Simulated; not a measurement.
`CBCBO` + NH₃ → `NCBO` + `BC`  (substitution at a C–B bond)

Gas-phase electronic energies from the program, PBE0-D4/def2-TZVP geometries. CBS: MP2 limit from def2 TZ/QZ plus the TZ coupled-cluster correction, frozen cores. This one scheme is used for every species. DFT in def2-TZVPP. One conformer a species, not always the lowest.

| species | B2PLYP energy (Eh) |
| --- | --- |
| `CBCBO` | -205.90203 |
| NH₃ | -56.53655 |
| `NCBO` | -196.51227 |
| `BC` | -65.89084 |

Question: Work out ΔE.

Answer: ΔE = (-196.51227) + (-65.89084) − (-205.90203) − (-56.53655) = 0.03547 Eh = +93.1 kJ/mol. CCSD(T)/CBS gives +97.5 kJ/mol.

Largest T1 diagnostic among the species: 0.012.

In def2-TZVPP, CCSD(T) changes the Hartree–Fock value by +8.9 kJ/mol (the triples alone add +1.0 kJ/mol) and MP2 changes it by +13.5 kJ/mol.

Wall-clock times of runs on species here: PBE0-D4/def2-TZVP relaxation (4 runs), 2.4 to 49 s each. They ran on 2 to 4 threads of AMD EPYC 7R13 or Arm Neoverse V1 (where recorded). Some shared hosts; development build.
